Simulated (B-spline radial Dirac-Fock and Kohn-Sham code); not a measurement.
Z = 87 (francium), transition energy 34.3 keV. These are calculated numbers from an atomic code on a B-spline grid; the model is a Dirac-Hartree-Slater potential of the neutral atom with a Latter tail (no hole, which puts coefficients of high multipoles low close above an edge), finite nucleus with surface currents. The K shell is not open to conversion at this energy. Subshells that would emit electrons below 1 keV are left out.

Task: A pure transition shows α(L) = 1.43, L1/L2 = 0.829 and L1/L3 = 0.675. What is its multipolarity?
A. E1
B. E2
C. M2
D. E4
E. M1
F. E3
G. M4
H. M3

Result: A. For comparison, α(L), L1/L2, L1/L3 are E2 1150, 0.0285, 0.0287; E3 78100, 0.0182, 0.0188; E4 1.99e+06, 0.0127, 0.0121; M1 50.1, 8.87, 125; M2 3990, 16.7, 1.98; M3 367000, 19.1, 0.160; M4 1.66e+07, 17.8, 0.0398.
